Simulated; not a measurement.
MnN octafluoroporphyrin (C₂₀H₄F₈MnN₅), relaxed as a singlet with RKS PBE-D4/def2-SVP, starting from the force-field geometry. Force threshold 0.03 eV/Å.

Single mean-field runs in def2-SVP are fitted with def2-universal-jkfit. The restricted singlet is unstable towards broken spin symmetry at other levels; at PBE-D4/def2-SVP this wasn't settled.

Start:

```xyz
38

F    -4.315    2.627   -2.281
C    -3.392    2.282   -1.402
C    -3.217    2.857   -0.121
F    -3.999    3.840    0.392
C    -2.115    2.236    0.509
C    -1.622    2.531    1.787
C    -0.528    1.902    2.423
N     0.268    0.894    1.862
C     1.240    0.544    2.809
C     2.272   -0.421    2.616
C     2.449   -1.226    1.522
N     1.671   -1.189    0.341
C     2.200   -2.139   -0.563
C     1.691   -2.443   -1.834
C     0.622   -1.827   -2.475
N    -0.194   -0.810   -1.892
C    -1.198   -0.468   -2.871
C    -2.184    0.497   -2.693
C    -2.393    1.304   -1.547
N    -1.582    1.287   -0.381
C    -0.974   -1.267   -3.980
F    -1.719   -1.238   -5.125
C     0.124   -2.129   -3.755
F     0.602   -3.009   -4.609
C     3.287   -2.761    0.065
F     4.068   -3.763   -0.450
C     3.447   -2.187    1.339
F     4.397   -2.530    2.227
C     1.066    1.364    3.927
F     1.800    1.356    5.071
C    -0.027    2.191    3.712
F    -0.531    3.107    4.555
H    -2.130    3.291    2.346
H     2.953   -0.570    3.454
H     2.211   -3.197   -2.393
H    -2.852    0.664   -3.489
Mn   -0.226   -0.274    0.171
N    -1.170   -1.325    0.733
```

```tsv
step	energy (eV)	largest force component (eV/Å)	SCF passes
1	-81211.0511	3.526	47
2	-81212.0617	1.870	25
3	-81212.2603	1.229	25
4	-81212.3467	0.154	25
5	-81212.3499	0.037	25
6	-81212.3500	0.001	16
```

Force components are those of the run's own axes.

End:

```xyz
38

F    -4.2227    2.5675   -2.3217
C    -3.3399    2.2772   -1.3705
C    -3.1855    2.8381   -0.1291
F    -3.8787    3.8174    0.4446
C    -2.0707    2.1627    0.4958
C    -1.6135    2.4689    1.7719
C    -0.5213    1.8397    2.3569
N     0.2441    0.8384    1.7945
C     1.2055    0.5280    2.7347
C     2.2039   -0.4301    2.6069
C     2.3680   -1.2062    1.4659
N     1.5869   -1.1646    0.3289
C     2.1223   -2.1041   -0.5286
C     1.6606   -2.4155   -1.8018
C     0.5731   -1.7809   -2.3898
N    -0.2027   -0.7914   -1.8208
C    -1.1555   -0.4713   -2.7665
C    -2.1602    0.4797   -2.6347
C    -2.3184    1.2625   -1.4975
N    -1.5456    1.2115   -0.3551
C    -0.9661   -1.2626   -3.9613
F    -1.7230   -1.1596   -5.0498
C     0.1106   -2.0782   -3.7267
F     0.6763   -2.9771   -4.5270
C     3.2736   -2.7382    0.0731
F     4.0066   -3.6722   -0.5259
C     3.4265   -2.1790    1.3155
F     4.3474   -2.4260    2.2425
C     1.0534    1.3617    3.9058
F     1.8488    1.3024    4.9698
C    -0.0220    2.1788    3.6704
F    -0.5476    3.1231    4.4453
H    -2.1312    3.2540    2.3392
H     2.9045   -0.5706    3.4410
H     2.1879   -3.1897   -2.3752
H    -2.8527    0.6295   -3.4740
Mn   -0.2165   -0.2458    0.1376
N    -1.1261   -1.2785    0.7156
```

By distances, no bond broke or formed. The bond that changes most is N20–Mn37, from 2.14 to 2.03 Å (atoms count from 1).

No frequencies were taken in this run, so the end may be a saddle point.

Hardware: 2 threads of AMD EPYC 7R13 on a shared host and a share (18 GiB) of an NVIDIA H100 80GB HBM3. Wall time 24 s.
